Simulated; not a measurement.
Reactions of C2H6ClFOSSi, SMILES `CO[Si](F)(Cl)SC`.

Gas-phase electronic energies from the program, PBE0-D4/def2-TZVP geometries. CCSD(T)/CBS is the MP2 limit (def2-TZVPP, def2-QZVPP) plus CCSD(T) − MP2 in def2-TZVPP, frozen cores. This one scheme is used for every species, atoms too. DFT in def2-TZVPP. Open shells (•) are unrestricted, without spin–orbit coupling. Spin–orbit coupling would lower the free atoms: a little for C, Cl, F, O, S, Si. Bonds to Ge are less sure, by a few kJ/mol each and by 10 to 20 or more in all where they break to atoms, as the def2 sets lack core-valence functions. Scalar relativity is left out up to krypton. One conformer a species, not always the lowest.

```csv
reaction,r2SCAN-D4 (kJ/mol),CCSD/CBS(def2) (kJ/mol),ωB97X-V (kJ/mol),PBE-D4 (kJ/mol),CCSD(T)/CBS(def2) (kJ/mol)
`CO[Si](F)(Cl)SC` + `C[BH][GeH3]` → `CO[SiH](Cl)SC` + `C[B](F)[GeH3]`,2,6,1,-7,5
`CO[Si](F)(Cl)SC` + H₂ → `CS[SiH](F)Cl` + CH₃OH,99,91,93,87,94
`CO[Si](F)(Cl)SC` → `CS[SiH](F)Cl` + `C=O`,225,220,222,209,219
`CO[Si](F)(Cl)SC` + NH₃ → `CO[Si](N)(F)Cl` + CH₃SH,-9,-16,-13,0,-11
`CO[Si](F)(Cl)SC` → 2 C• + Cl• + F• + 6 H• + O• + S• + Si•,5049,4959,5046,5113,5038
`CO[Si](F)(Cl)SC` + H–F → `CO[Si](F)(F)SC` + HCl,-52,-52,-51,-41,-48
```

Largest T1 diagnostic: 0.015, for `C=O`.

Wall times of runs on species here: MP2/def2-QZVPP single point (7 runs), 4.5 to 30 s each. They ran on 2 to 4 threads of various AMD EPYC and Arm Neoverse processors (where recorded), plus one NVIDIA H100 GPU for 3 of the runs. Some shared hosts and GPUs; development build.
